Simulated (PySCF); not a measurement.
**`C[C@@]1(CF)C[C@]1(F)Br`, C₅H₇BrF₂**

Geometry (Å), atoms numbered from 1 in this order:
```xyz
15

C    -1.417   -0.713   -0.077
C    -0.096    0.021   -0.004
C    -0.189    1.476   -0.412
F    -1.018    2.147    0.452
C     0.887   -0.353    1.089
C     1.153   -0.743   -0.324
F     1.037   -2.046   -0.666
Br    2.615    0.044   -1.312
H    -1.303   -1.749    0.231
H    -1.803   -0.693   -1.095
H    -2.136   -0.226    0.578
H    -0.625    1.579   -1.412
H     0.781    1.981   -0.373
H     0.612   -1.141    1.775
H     1.496    0.424    1.528
```

Computed, not measured: TDDFT BHandHLYP/def2-SVPD circular dichroism and optical rotation, one conformer, gas phase (PySCF 2.14.0). Geometry: GFN2-xTB.

The molecule is flexible and this is one conformer; a measurement averages over conformers. The calculation is non-relativistic, which matters for the atoms heavier than Zn. States above about 9.2 eV (minus the energy of the highest occupied orbital) lie near or above the ionisation threshold and depend on the basis.

Problem. Draw the ECD and absorption spectra from the lowest 12 states, each a Gaussian of half-width 0.3 eV at 1/e height.

Solution. 
| E (eV) | λ (nm) | Δε (L mol⁻¹ cm⁻¹) | ε (L mol⁻¹ cm⁻¹) |
| --- | --- | --- | --- |
| 5.52 | 225 | -0.04 | 2.89 |
| 5.67 | 219 | -0.15 | 11.9 |
| 5.82 | 213 | -0.37 | 30.1 |
| 5.97 | 208 | -0.57 | 48.1 |
| 6.12 | 203 | -0.60 | 59.9 |
| 6.27 | 198 | -0.62 | 92.2 |
| 6.42 | 193 | -0.87 | 165 |
| 6.57 | 189 | -1.08 | 220 |
| 6.72 | 184 | -0.90 | 184 |
| 6.87 | 180 | -0.46 | 93.9 |
| 7.02 | 177 | -0.14 | 34.4 |
| 7.17 | 173 | -0.01 | 72 |
| 7.32 | 169 | +0.10 | 493 |
| 7.47 | 166 | +0.25 | 2230 |
| 7.62 | 163 | -0.35 | 6220 |
| 7.77 | 160 | -4.05 | 10700 |
| 7.92 | 157 | -12.26 | 11700 |
| 8.07 | 154 | -23.38 | 8650 |
| 8.22 | 151 | -36.44 | 5830 |
| 8.37 | 148 | -44.08 | 5510 |
| 8.52 | 145 | -27.01 | 6090 |
| 8.67 | 143 | +16.01 | 6270 |
| 8.82 | 141 | +50.68 | 6400 |
| 8.97 | 138 | +47.17 | 6220 |

Δε uses R in velocity form, ε uses f in length form. Only the states computed contribute, so the short-wavelength end is incomplete.

Run time: the PySCF run behind this (15 atoms in its input) needed 3.3 min (wall time) on one thread of Arm Neoverse N1, with a peak memory of 1.1 GiB. The host was shared with other jobs.
